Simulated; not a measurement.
C2H6FNSi can be A, `N/C=C(\F)[SiH3]`, or B, `N=CC(F)[SiH3]`.

Gas-phase electronic energies from the program, PBE0-D4/def2-TZVP geometries. CBS: MP2 limit from def2 TZ/QZ plus the TZ coupled-cluster correction, frozen cores. Functionals use def2-TZVPP. Each species was taken in one conformer, which may not be the lowest.

A:

Z-matrix (Å, degrees):
```
Si
C 1 1.849
H 1 1.487 2 106.6
H 1 1.488 2 111.4 3 -119.7
H 1 1.488 2 111.9 3 119.8
C 2 1.339 1 126.3 3 -1.2
F 2 1.371 1 117.2 3 179.1
N 6 1.369 2 125.3 1 -176.2
H 6 1.083 2 118.2 1 0.4
H 8 1.007 6 116.0 2 -15.7
H 8 1.004 6 117.1 2 -155.8
```

B:

```xyz
11

N    -0.3331   -1.3978    1.6465
C    -0.8816   -0.5019    0.9455
C    -0.2188    0.6751    0.3041
F    -1.1713    1.6416   -0.0081
Si    0.6784    0.1625   -1.3061
H     0.6639   -1.2121    1.7803
H    -1.9512   -0.5867    0.7297
H     0.5005    1.1259    0.9983
H    -0.2960   -0.4916   -2.2123
H     1.2520    1.3730   -1.9433
H     1.7572   -0.7881   -0.9346
```

Problem. Which isomer does CCSD(T)/CBS put lower? Give the gap. (Best estimate.)

Solution. The calculation gave: A, by 29.7 kJ/mol.

Problem. Give E(B) − E(A) in kJ/mol with B2PLYP, PBE0-D4, BLYP-D4, PBE-D4, ωB97M-V, MP2/def2-TZVPP, CCSD(T)/def2-TZVPP. (Best estimate.)

Solution. Computed: B2PLYP 33.2, PBE0-D4 39.1, BLYP-D4 34.2, PBE-D4 39.2, ωB97M-V 32.0, MP2/def2-TZVPP 29.6, CCSD(T)/def2-TZVPP 24.3. None reverses the order clearly.

Problem. Does the order hold for the free energy at 298.15 K (harmonic terms from PBE0-D4)? (An estimate is asked.)

Solution. Computed: Yes: G(B) − G(A) = +25.4 kJ/mol, for one conformer each.

Largest T1 diagnostic: 0.013.

At CCSD(T), def2-SVP lies −9.4 kJ/mol from the extrapolated value and def2-TZVPP −5.4 kJ/mol. Leaving LDA and LC-ωPBE aside and taking each functional with its dispersion term where it has one, the values, not all of them listed here, spread over 10.0 kJ/mol, from ωB97X-V to r2SCAN0-D4. LDA lies +15.2 kJ/mol from PBE without D4.

Wall-clock times of runs on species here (11 atoms): BLYP-D4/def2-TZVPP single point (2 runs), 1.8 s each; LC-wPBE/def2-TZVPP single point (2 runs), 2.1 to 2.5 s each; r2SCAN0-D4/def2-TZVPP single point (2 runs), 3.9 to 4.4 s each; B97M-V/def2-TZVPP single point (2 runs), 7.5 to 8 s each; PBE0-D4/def2-TZVP relaxation (2 runs), 20 to 32 s each; CCSD(T)/def2-TZVPP single point (2 runs), 2.2 to 2.4 min each. They ran on 4 threads of Arm Neoverse V2. The hosts were shared with other jobs. The program was a development build.
